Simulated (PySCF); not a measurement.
Magnetic shielding above rings: a mixed set.

Probes without a nucleus sit at each ring's centroid and 1 Å off its mean plane on both sides; NICS is minus the shielding there, NICSzz its component along the normal. Level: GIAO PBE0/pcSseg-1 (PySCF, non-relativistic, gas phase) on the GFN2-xTB geometries, one conformer each. Atom numbers follow the mapped SMILES.

Problem. Order these rings by mean NICS(1)zz, lowest (most negative) first (ppm).
A. ring C2–C3–C4–C5–P6–C7 in `[CH3:1][c:2]1[cH:3][cH:4][cH:5][p:6][c:7]1[CH:8]([CH3:9])[CH3:10]`
B. ring C3–C4–C5 in `[N:1]#[C:2][C:3]1=[CH:4][C:5]/1=[CH:6]/[NH:7][CH:8]=[O:9]`
C. ring P3–C4–C5–C6–C7 in `[CH2:1]=[CH:2][p:3]1[cH:4][cH:5][cH:6][c:7]1[CH:8]([CH3:9])[CH3:10]`
D. ring N2–C3–C4–N5–P7 in `[CH3:1][N:2]1[CH:3]=[CH:4][N:5]([CH3:6])[P:7]1[PH2:8]`
E. ring C5–C6–C7–C8–C9–C10 in `[CH3:1][CH:2]([CH3:3])[NH2+:4][c:5]1[cH:6][cH:7][cH:8][cH:9][cH:10]1` (charge +1)
F. ring C6–C7–C8–C9–O10 in `[CH:1]#[C:2][CH2:3][P@@H+:4]([CH3:5])[c:6]1[cH:7][cH:8][cH:9][o:10]1` (charge +1)
G. ring C3–C4–P5–C7–C9 in `[CH2:1]=[CH:2][c:3]1[cH:4][p:5]([CH3:6])[c:7]([CH3:8])[c:9]1[CH3:10]`

Solution. E (-28.9), F (-27.0), A (-25.1), C (-9.3), G (-8.3), B (-7.2), D (-6.1).

```
               SMILES                                                             ring  NICS(0)  NICS(1)  NICS(1)zz   HOMA  rms pucker (Å)  ring atoms with four or more neighbours
  CC(C)[NH2+]c1ccccc1                 6-membered carbocycle; formal bonds all aromatic     -9.7    -11.5      -28.9   1.00            0.00                                        0
C#CC[P@@H+](C)c1ccco1                5-membered ring with O; formal bonds all aromatic    -12.0    -10.8      -27.0   0.54            0.00                                        0
       Cc1cccpc1C(C)C                6-membered ring with P; formal bonds all aromatic     -7.3    -10.4      -25.1   0.92            0.01                                        0
      C=Cp1cccc1C(C)C    5-membered ring with P; bonds drawn aromatic by RDKit's count     -3.0     -5.2       -9.3  -0.02            0.03                                        0
    C=Cc1cp(C)c(C)c1C    5-membered ring with P; bonds drawn aromatic by RDKit's count     -3.3     -5.4       -8.3  -0.05            0.04                                        0
    N#CC1=CC/1=C/NC=O           3-membered carbocycle; formal bonds 1 double, 2 single    -24.8     -5.9       -7.2  -0.22            0.00                                        0
        CN1C=CN(C)P1P  5-membered ring with 2 N and P; formal bonds 1 double, 4 single     -7.7     -3.5       -6.1      –            0.06                                        0
```

NICS(0) gives another order. The isotropic NICS(1) gives another order. Over the 6 rings with a HOMA value its correlation coefficient with NICS(1)zz is -0.95. HOMA uses Krygowski's 1993 parameters; it is left out where a ring has a four-coordinate atom, a triple bond, no multiple bond or a kind of bond without parameters. NICS(1) and NICS(1)zz are means over the two faces.

Cost: 7 timed runs behind this (PBE0/pcSseg-1 NMR shielding; inputs of 13 to 24 atoms) took 45 s to 2.6 min of wall time each (median 60 s), on one thread of various Arm Neoverse and Intel Xeon processors (where recorded). Some hosts were shared with other jobs, which can slow a run.
